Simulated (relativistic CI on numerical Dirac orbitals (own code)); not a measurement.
Radial Dirac CI calculation of Cd VI.

Command:

```sh
python run_levels.py task.json out
```

Input:

```
atom Cd  Z=48  charge=5  electrons=43
nucleus A=114  rms_radius_fm=4.6087
hamiltonian dirac-coulomb  breit=on  qed=on  c_scale=1
orbitals kli  potential=per-configuration
slater_scale 1
correlation none
mixing on
grid step=0.0125 r_max=24.8
scf mixing=1.3 start=green max_iterations=59 tolerance=2e-08 node_fill=0.05
configurations
  [Kr] 4d7
end
```

Output:

```
SCF 1: [Kr] 4d7
 iter      energy (Ha)   residual   last orbital (Ha)
    1     -5552.430452   3.06e+00     -6.57834
    2     -5523.546275   5.36e+00     -1.76387
    3     -5586.355086   3.02e-01     -3.95630
    4     -5586.548217   2.05e-01     -3.59325
    5     -5586.643645   2.05e-02     -3.29958
    6     -5586.644082   4.86e-03     -3.25395
    7     -5586.644436   4.80e-04     -3.26249
    8     -5586.644409   5.10e-06     -3.26170
    9     -5586.644409   3.08e-06     -3.26171
   10     -5586.644409   6.03e-08     -3.26171
   11     -5586.644409   2.72e-09     -3.26171
orbital energies (Ha): 3p3/2 -24.8722  3d3/2 -17.7970  3d5/2 -17.5403  4s -6.8777  4p1/2 -5.5729  4p3/2 -5.3509  4d3/2 -3.2937  4d5/2 -3.2617
configuration averages (Ha): Dirac-Coulomb, Breit, QED
  4d7                          -5586.644409    3.838599    2.562218
levels: no., configuration, term, J, E (cm-1), weight
   1 4d7                    4F   9/2              0.0  0.96
   2 4d7                    4F   7/2           4435.4  0.99
   3 4d7                    4F   5/2           7051.0  0.97
   4 4d7                    4F   3/2           8652.5  0.95
   5 4d7                    4P   3/2          19685.4  0.67
   6 4d7                    4P   5/2          20356.7  0.96
   7 4d7                    2G   9/2          21146.6  0.82
   8 4d7                    4P   1/2          23063.8  0.86
   9 4d7                    2G   7/2          25483.4  0.98
  10 4d7                    2H   11/2         28190.6  1.00
  11 4d7                    2P   3/2          28495.6  0.40
  12 4d7                    2D   5/2          31242.5  0.94
  13 4d7                    2P   1/2          32574.6  0.86
  14 4d7                    2H   9/2          32776.9  0.85
lowest total energy -5580.370698 Ha
end: converged
```

Against the reference input this run has: SCF mixing 1.3. The reference run ends at -5580.370698 Ha with Breit and QED terms. The iteration limit was 59 against 150. The change (SCF mixing 1.3) leaves the energy and the levels as they were.

Run time about 0.13 s of CPU on one thread of Neoverse-N1 (shared host).
